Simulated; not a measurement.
Cr(OAc)3 (C6H9CrO6). Charge 0, multiplicity 4. Geometry PBE-D4/def2-SVP; atoms count from 1.

Cartesian coordinates in Å:
```
Cr 0.0175 -0.0154 0.0090
O -0.3248 -0.9179 1.7804
C -0.9001 0.1572 2.1831
C -1.5159 0.2502 3.5453
O -0.9473 1.1379 1.3558
H -0.9414 -0.3606 4.2660
H -2.5467 -0.1583 3.4986
H -1.5730 1.3042 3.8718
O 0.5675 -1.5733 -1.1484
C -0.6706 -1.7607 -1.4329
C -1.0997 -2.8394 -2.3793
O -1.5199 -0.9645 -0.8914
H -0.4282 -3.7133 -2.2908
H -1.0214 -2.4541 -3.4171
H -2.1507 -3.1230 -2.1906
O 1.7873 0.8921 0.3454
C 1.6103 1.5703 -0.7305
C 2.6004 2.6029 -1.1742
O 0.5343 1.3423 -1.3927
H 3.6254 2.2883 -0.9042
H 2.3861 3.5531 -0.6425
H 2.5112 2.7819 -2.2607
```

Single mean-field runs in def2-TZVP are fitted with def2-universal-jkfit.

Estimate the Mulliken populations from the PBE0/def2-TZVP orbitals of the program.


```
atom  charge (e)  spin (α − β)  d electrons
 Cr1        0.63          3.20         4.34
  O2       -0.41         -0.04            –
  C3        0.55          0.01            –
  C4       -0.41          0.00            –
  O5       -0.41         -0.04            –
  H6        0.16          0.00            –
  H7        0.16          0.00            –
  H8        0.15          0.00            –
  O9       -0.41         -0.04            –
 C10        0.55          0.01            –
 C11       -0.41          0.00            –
 O12       -0.41         -0.04            –
 H13        0.16          0.00            –
 H14        0.16          0.00            –
 H15        0.15          0.00            –
 O16       -0.41         -0.04            –
 C17        0.55          0.01            –
 C18       -0.41          0.00            –
 O19       -0.41         -0.04            –
 H20        0.16          0.00            –
 H21        0.16          0.00            –
 H22        0.15          0.00            –
```
Mulliken values depend strongly on the basis.

Where does the spin sit?

Summed by element: Cr 3.20, O -0.24, C 0.03, H 0.00, of 3 unpaired in all. Largest on single atoms: Cr1 3.20, O19 -0.04, O5 -0.04.

And the Mayer bond orders between heavy atoms (over 0.3)?

Cr1–O2 0.61 (2.02 Å); Cr1–O5 0.60 (2.02 Å); Cr1–O9 0.61 (2.02 Å); Cr1–O12 0.60 (2.02 Å); Cr1–O16 0.61 (2.02 Å); Cr1–O19 0.60 (2.02 Å); O2–C3 1.38 (1.28 Å); C3–C4 1.00 (1.50 Å); C3–O5 1.39 (1.28 Å); O9–C10 1.38 (1.28 Å); C10–C11 1.00 (1.50 Å); C10–O12 1.39 (1.28 Å); O16–C17 1.38 (1.28 Å); C17–C18 1.00 (1.50 Å); C17–O19 1.39 (1.28 Å).
